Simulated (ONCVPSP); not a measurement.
## polonium (Po): what ONCVPSP 4.0.1 does with a changed input

Command:

```bash
oncvpspr.x < Po.dat > Po.out
```

Input:

```
# ATOM AND REFERENCE CONFIGURATION
# atsym  z   nc   nv     iexc    psfile
  Po 84.00   10    5        4      upf
#
#   n    l    f
    1    0    2.00
    2    0    2.00
    2    1    6.00
    3    0    2.00
    3    1    6.00
    3    2   10.00
    4    0    2.00
    4    1    6.00
    4    2   10.00
    4    3   14.00
    5    0    2.00
    5    1    6.00
    5    2   10.00
    6    0    2.00
    6    1    2.00
#
# PSEUDOPOTENTIAL AND OPTIMIZATION
# lmax
    2
#
#   l,   rc,      ep,       ncon, nbas, qcut
    0    1.15    0.00    5    9    9.10
    1    1.35    0.00    3    6    9.20
    2    1.80    0.00    4    8   10.20
#
# LOCAL POTENTIAL
# lloc, lpopt,  rc(5),   dvloc0
    4    3    0.95    0.00
#
# VANDERBILT-KLEINMAN-BYLANDER PROJECTORs
# l, nproj, debl
    0    2    1.60
    1    2    2.10
    2    2    1.60
#
# MODEL CORE CHARGE
# icmod, fcfact, rcfact
    1   20.00    0.00
#
# LOG DERIVATIVE ANALYSIS
# epsh1, epsh2, depsh
   -8.00    5.00    0.04
#
# OUTPUT GRID
# rlmax, drl
    6.00    0.01
#
# TEST CONFIGURATIONS
# ncnf
    4
# nvcnf
#   n    l    f
    5
    5    0    2.00
    5    1    6.00
    5    2   10.00
    6    0    2.00
    6    1    4.00
#
    5
    5    0    2.00
    5    1    6.00
    5    2   10.00
    6    0    2.00
    6    1    3.00
#
    5
    5    0    2.00
    5    1    6.00
    5    2   10.00
    6    0    2.00
    6    1    1.00
#
    5
    5    0    1.00
    5    1    6.00
    5    2   10.00
    6    0    2.00
    6    1    4.00
#
```

This is an input that runs to its end, with one change: model core set to icmod 1, fcfact 20.00, rcfact 0.00.

Task: How does the run end?

Result: The program runs through. Ghost flags: GHOST(+) s at 286.2 eV; the largest excitation error among the 4 tests with output is 21.1 meV, against 16.3 meV for the unchanged input. Messages: WARNING scattering state with energy 0.25000000; WARNING wellstate: negative energy specified for n= 6 l= 2; WARNING will be used for the first projector.

```
   6   1  -2  0.6667   -1.06615554   -1.06618055   -2.50E-05
   6   1   1  0.3333   -1.20022310   -1.20023848   -1.54E-05

    Total energies and differences
      AE_ref= -2.22467726E+04  AE_tst= -2.22458263E+04  dif=  9.46E-01
      PS_ref= -2.39384379E+02  PS_tst= -2.38438142E+02  dif=  9.46E-01
      PSP excitation error=  7.47E-06

Test configuration 4

   n   l kap    f        eae           eps        diff
   1   0  -1  2.0000-3422.67571454
   2   0  -1  2.0000 -617.74152886
   2   1  -2  4.0000 -503.41373850
   2   1   1  2.0000 -593.71217343
   3   0  -1  2.0000 -150.45202386
   3   1  -2  4.0000 -119.31687753
   3   1   1  2.0000 -139.60579743
   3   2  -3  6.0000  -97.36961765
   3   2   2  4.0000 -101.65242954
   4   0  -1  2.0000  -35.54022740
   4   1  -2  4.0000  -25.77009539
   4   1   1  2.0000  -30.80555689
   4   2  -3  6.0000  -17.15661286
   4   2   2  4.0000  -18.09646442
   4   3  -4  8.0000   -6.95511911
   4   3   3  6.0000   -7.17550511
   5   0  -1  1.0000   -6.92788489   -6.92983329   -1.95E-03
   5   1  -2  4.0000   -4.22640843   -4.23063777   -4.23E-03
   5   1   1  2.0000   -5.24881085   -5.25555588   -6.75E-03
   5   2  -3  6.0000   -1.69891597   -1.69828867    6.27E-04
   5   2   2  4.0000   -1.83466568   -1.83389050    7.75E-04
   6   0  -1  2.0000   -1.00213643   -1.00212733    9.10E-06
   6   1  -2  2.6667   -0.49576288   -0.49594337   -1.80E-04
   6   1   1  1.3333   -0.61401309   -0.61430769   -2.95E-04

    Total energies and differences
      AE_ref= -2.22467726E+04  AE_tst= -2.22411454E+04  dif=  5.63E+00
      PS_ref= -2.39384379E+02  PS_tst= -2.33756447E+02  dif=  5.63E+00
      PSP excitation error= -7.77E-04
```

Time and hardware: of two timed runs behind this, the shorter needed 5.3 s of wall time and the longer 5.4 s, on one thread (processor not recorded).
